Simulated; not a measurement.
Polarisabilities and homonuclear dispersion coefficients (atomic units). Method: scalar-relativistic Kohn-Sham, exchange-only LDA, spin-polarised, spherical densities, finite nucleus; open shells are filled with parallel spins first (spin-orbit coupling, left out, can overturn this in heavy ions); Fermi nuclear charge, rms radius of each element as measured or else 0.836 A^(1/3) + 0.57 fm; computed with a radial shooting solver on a logarithmic mesh with Libxc functionals. Response by self-consistent Sternheimer equations with the Hartree and adiabatic exchange-only LDA kernel, the relativistic mass of each level held fixed and spin-orbit coupling left out. For heavy and open-shell atoms this level of theory can miss by tens of per cent. "Uncoupled" leaves out the induced potential. Quadrupole and octupole values are given only where no p, d or f shell is open.

| species | configuration | alpha1 (bohr^3) | alpha1, uncoupled | alpha2 (bohr^5) | alpha3 (bohr^7) | C6 | C8 | recommended alpha1 |
|---|---|---|---|---|---|---|---|---|
| At3+ | [Hg] 6p2 | 11.33 | 18.88 | - | - | 79.07 | - | - |
| Se | [Ar] 3d10 4s2 4p4 | 30.31 | 45.22 | - | - | 257.1 | - | 28.9 +/- 1 |
| C | [He] 2s2 2p2 | 14.87 | 19.54 | - | - | 61.78 | - | 11.3 +/- 0.4 |
| Co | [Ar] 3d7 4s2 | 54.37 | 100.2 | - | - | 460.1 | - | 55 +/- 4 |
| Cd | [Kr] 4d10 5s2 | 48.55 | 93.55 | 494.3 | 9497 | 439.2 | 23950 | 46 +/- 2 |
| Lr2+ | [Rn] 5f14 7s1 | 24.39 | 38.82 | 321.2 | 1790 | 173.7 | 7111 | - |
| Nb | [Kr] 4d4 5s1 | 95.96 | 178.0 | - | - | 1088 | - | 98 +/- 8 |

Recommended values: Schwerdtfeger and Nagle, table of static dipole polarisabilities (2023 update), measured or computed.

Timing: 7 timed runs behind this took 0.27 to 2.6 s of wall time each (median 1.3 s), on one thread (processor not recorded).
